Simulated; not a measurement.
Reaction (formal exchange of groups at a B–Zn bond): `[BH2][Zn][F]` + `CSC(C)(C)C` → `BC(C)(C)C` + `C[S][Zn][F]`

Computed with an electronic-structure code on PBE0-D4/def2-TZVP structures; ΔE is electronic, products minus reactants. CBS: MP2 limit from def2 TZ/QZ plus the TZ coupled-cluster correction, frozen cores. Functionals use def2-TZVPP. HSE06 is defined as in plane-wave codes. Scalar relativity is left out up to krypton. One conformer a species, not always the lowest.

```
             level  ΔE (kJ/mol)
          HSE06-D4       -106.6
           ωB97X-V       -103.1
       HF/def2-SVP       -126.4
     CCSD/def2-SVP       -102.3
     HF/def2-TZVPP       -128.1
CCSD(T)/def2-TZVPP       -102.5
SCS-MP2/def2-QZVPP       -108.1
    CCSD/CBS(def2)       -111.5
```

Task: What does CCSD(T)/CBS give? (An estimate is asked.)

Result: Computed: -107.9 kJ/mol. The listed levels differ from it by 1.3, 4.8, -18.5, 5.6, -20.2, 5.4, -0.2, -3.6 kJ/mol.

Largest T1 diagnostic among the species: 0.016.

From BLYP to BHLYP (50 % exact exchange), in def2-TZVPP and without D4, ΔE moves by −9.4 kJ/mol. In def2-TZVPP, CCSD(T) changes the Hartree–Fock value by +25.6 kJ/mol (the triples alone add +3.6 kJ/mol) and MP2 by +25.0 kJ/mol.

Wall times of runs on species here: CCSD(T)/def2-TZVPP single point (2 runs), 15 s to 18 min each. They ran on 2 to 4 threads of AMD EPYC 7R13 or Arm Neoverse V1, plus one NVIDIA H100 GPU for one of the runs. Shared hosts and GPUs; development build.
